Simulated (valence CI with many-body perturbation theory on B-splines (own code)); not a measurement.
Fm50+: M1 decay

Method: configuration interaction combined with many-body perturbation theory (CI+MBPT): four valence electrons over a frozen Dirac-Fock core [Kr] 4d10, a basis of 7 s, 7 p, 7 d, 7 f, 4 g, 2 h functions for each j, with the one-electron correlation potential Σ1 (screened to all orders), the two-electron term Σ2, the three-electron term Σ3, Breit, model QED; selected single and double excitations, second order for the rest, scaled by the run's own slope (own B-spline code, finite nucleus).

The last digits are not significant, and no measured levels were compared; by estimate large intervals hold to a few tenths of a per cent, small ones and those within an open d or f shell to about a per cent. The list stops below the first excitations out of the core.

Lines 51 to 100 of 120 in falling wavelength, among levels below 281.80 eV, chosen from the decays that carry over 1 % of a level's rate. Wavelengths and rates use the calculated energies. Weak lines are less certain than strong ones. Lines between different terms over intervals too small for the method are left out, as are lines whose strength nearly cancels. Branching is blank where the lifetime is uncertain.

Levels are named by their leading jj configuration (3d3/2^4 stands for four electrons in 3d with j = 3/2), which in mixed levels can hold well under half, so a name can repeat and another be missing. Letters in brackets count levels of one name in rising energy.

| λ vac (Å) | Upper | Lower | Type | A (s⁻¹) | Branch % |
| --- | --- | --- | --- | --- | --- |
| 623.9 | (4f5/2^2 4f7/2^2) J=4 [a] | (4f5/2^3 4f7/2) J=3 [b] | M1 | 4.40e+03 | 1.6 |
| 623.8 | (4f5/2^2 4f7/2^2) J=8 [a] | (4f5/2^3 4f7/2) J=8 | M1 | 8.04e+04 | 68.2 |
| 615.5 | (4f5/2^3 4f7/2) J=2 [a] | (4f5/2^4) J=2 | M1 | 5.80e+04 | 99.9 |
| 614.0 | (4f5/2^2 4f7/2^2) J=7 [a] | (4f5/2^3 4f7/2) J=6 [a] | M1 | 8.25e+04 | 61.8 |
| 612.4 | (4f5/2^3 4f7/2) J=5 [c] | (4f5/2^3 4f7/2) J=4 [a] | M1 | 3.66e+03 | 22.7 |
| 611.5 | (4f5/2^2 4f7/2^2) J=4 [b] | (4f5/2^3 4f7/2) J=5 [b] | M1 | 1.10e+04 | 9.1 |
| 602.7 | (4f5/2^2 4f7/2^2) J=8 [a] | (4f5/2^3 4f7/2) J=7 | M1 | 3.74e+04 | 31.8 |
| 598.9 | (4f5/2^3 4f7/2) J=3 [c] | (4f5/2^3 4f7/2) J=4 [a] | M1 | 4.28e+02 | 3.5 |
| 597.4 | (4f5/2^3 4f7/2) J=4 [c] | (4f5/2^3 4f7/2) J=5 [a] | M1 | 3.37e+02 | 1.5 |
| 593.9 | (4f5/2^2 4f7/2^2) J=2 [a] | (4f5/2^3 4f7/2) J=3 [b] | M1 | 4.15e+04 | 19.6 |
| 591.9 | (4f5/2^3 4f7/2) J=3 [b] | (4f5/2^4) J=2 | M1 | 1.30e+05 | 94.0 |
| 589.2 | (4f5/2^2 4f7/2^2) J=1 [a] | (4f5/2^3 4f7/2) J=2 [b] | M1 | 6.86e+04 | 48.6 |
| 587.6 | (4f5/2^2 4f7/2^2) J=4 [a] | (4f5/2^3 4f7/2) J=3 [a] | M1 | 5.78e+04 | 21.7 |
| 584.6 | (4f5/2^2 4f7/2^2) J=5 [b] | (4f5/2^3 4f7/2) J=5 [b] | M1 | 4.89e+04 | 51.5 |
| 583.2 | (4f5/2^2 4f7/2^2) J=3 [a] | (4f5/2^3 4f7/2) J=3 [b] | M1 | 4.35e+03 | 2.3 |
| 577.1 | (4f5/2^2 4f7/2^2) J=6 [b] | (4f5/2^3 4f7/2) J=5 [b] | M1 | 3.68e+04 | 47.8 |
| 577.0 | (4f5/2^3 4f7/2) J=6 [b] | (4f5/2^3 4f7/2) J=5 [a] | M1 | 1.67e+04 | 88.3 |
| 575.5 | (4f5/2^2 4f7/2^2) J=2 [b] | (4f5/2^3 4f7/2) J=2 [b] | M1 | 1.02e+05 | 60.4 |
| 562.0 | (4f5/2^2 4f7/2^2) J=3 [a] | (4f5/2^3 4f7/2) J=2 [a] | M1 | 1.08e+05 | 56.0 |
| 560.9 | (4f5/2^2 4f7/2^2) J=2 [a] | (4f5/2^3 4f7/2) J=3 [a] | M1 | 3.92e+04 | 18.5 |
| 554.6 | (4f5/2^3 4f7/2) J=2 [b] | (4f5/2^4) J=2 | M1 | 2.20e+04 | 99.0 |
| 551.4 | (4f5/2^2 4f7/2^2) J=3 [a] | (4f5/2^3 4f7/2) J=3 [a] | M1 | 6.02e+04 | 31.2 |
| 543.2 | (4f5/2^2 4f7/2^2) J=6 [a] | (4f5/2^3 4f7/2) J=5 [a] | M1 | 2.17e+05 | 90.6 |
| 542.9 | (4f5/2^3 4f7/2) J=4 [a] | (4f5/2^4) J=4 | M1 | 1.09e+05 | 99.7 |
| 540.2 | (4f5/2^2 4f7/2^2) J=2 [b] | (4f5/2^3 4f7/2) J=3 [b] | M1 | 1.70e+04 | 10.0 |
| 539.7 | (4f5/2^2 4f7/2^2) J=5 [a] | (4f5/2^3 4f7/2) J=6 [a] | M1 | 7.03e+03 | 3.6 |
| 521.9 | (4f5/2^2 4f7/2^2) J=2 [b] | (4f5/2^3 4f7/2) J=2 [a] | M1 | 4.85e+04 | 28.6 |
| 520.0 | (4f5/2^2 4f7/2^2) J=2 [a] | (4f5/2^3 4f7/2) J=1 [a] | M1 | 1.29e+05 | 61.0 |
| 518.1 | (4f5/2^2 4f7/2^2) J=2 [c] | (4f5/2^3 4f7/2) J=2 [b] | M1 | 1.44e+04 | 7.1 |
| 517.5 | (4f5/2^3 4f7/2) J=5 [c] | (4f5/2^3 4f7/2) J=5 [a] | M1 | 2.61e+03 | 16.1 |
| 516.4 | (4f5/2^2 4f7/2^2) J=9 | (4f5/2^3 4f7/2) J=8 | M1 | 9.02e+04 | 99.7 |
| 514.3 | (4f5/2^2 4f7/2^2) J=4 [b] | (4f5/2^3 4f7/2) J=3 [b] | M1 | 3.74e+04 | 30.8 |
| 511.2 | (4f5/2^2 4f7/2^2) J=4 [a] | (4f5/2^3 4f7/2) J=4 [a] | M1 | 1.52e+05 | 56.9 |
| 500.7 | (4f5/2^2 4f7/2^2) J=5 [a] | (4f5/2^3 4f7/2) J=4 [a] | M1 | 1.21e+05 | 62.4 |
| 492.3 | (4f5/2^2 4f7/2^2) J=8 [b] | (4f5/2^3 4f7/2) J=7 | M1 | 4.47e+04 | 97.2 |
| 490.7 | (4f5/2^2 4f7/2^2) J=3 [b] | (4f5/2^3 4f7/2) J=2 [b] | M1 | 1.65e+04 | 19.6 |
| 489.4 | (4f5/2^2 4f7/2^2) J=4 [b] | (4f5/2^3 4f7/2) J=3 [a] | M1 | 3.77e+04 | 31.1 |
| 489.3 | (4f5/2^2 4f7/2^2) J=2 [c] | (4f5/2^3 4f7/2) J=3 [b] | M1 | 4.15e+04 | 20.4 |
| 487.8 | (4f5/2^2 4f7/2^2) J=1 [a] | (4f5/2^3 4f7/2) J=1 [a] | M1 | 7.17e+04 | 50.8 |
| 483.6 | (4f5/2^2 4f7/2^2) J=3 [a] | (4f5/2^3 4f7/2) J=4 [a] | M1 | 7.89e+03 | 4.1 |
| 477.1 | (4f5/2^3 4f7/2) J=3 [a] | (4f5/2^4) J=4 | M1 | 3.88e+04 | 85.9 |
| 474.3 | (4f5/2^2 4f7/2^2) J=2 [c] | (4f5/2^3 4f7/2) J=2 [a] | M1 | 6.26e+04 | 30.8 |
| 466.7 | (4f5/2^2 4f7/2^2) J=2 [c] | (4f5/2^3 4f7/2) J=3 [a] | M1 | 5.72e+04 | 28.1 |
| 464.9 | (4f5/2^2 4f7/2^2) J=3 [b] | (4f5/2^3 4f7/2) J=3 [b] | M1 | 1.46e+04 | 17.3 |
| 464.5 | (4f5/2^2 4f7/2^2) J=4 [c] | (4f5/2^3 4f7/2) J=3 [b] | M1 | 1.52e+05 | 79.9 |
| 462.0 | (4f5/2^2 4f7/2^2) J=6 [b] | (4f5/2^3 4f7/2) J=7 | M1 | 1.52e+03 | 2.0 |
| 455.6 | (4f5/2^3 4f7/2) J=3 [b] | (4f5/2^4) J=4 | M1 | 8.18e+03 | 5.9 |
| 451.3 | (4f5/2^2 4f7/2^2) J=7 [b] | (4f5/2^3 4f7/2) J=8 | M1 | 2.92e+04 |  |
| 451.3 | (4f5/2^2 4f7/2^2) J=3 [b] | (4f5/2^3 4f7/2) J=2 [a] | M1 | 1.86e+04 | 22.1 |
| 448.8 | (4f5/2^2 4f7/2^2) J=5 [b] | (4f5/2^3 4f7/2) J=6 [a] | M1 | 3.67e+04 | 38.7 |

Timing: the run behind this took 2.3 min of wall time on one thread of Intel Xeon at 2.3 GHz. The host was shared with other jobs.
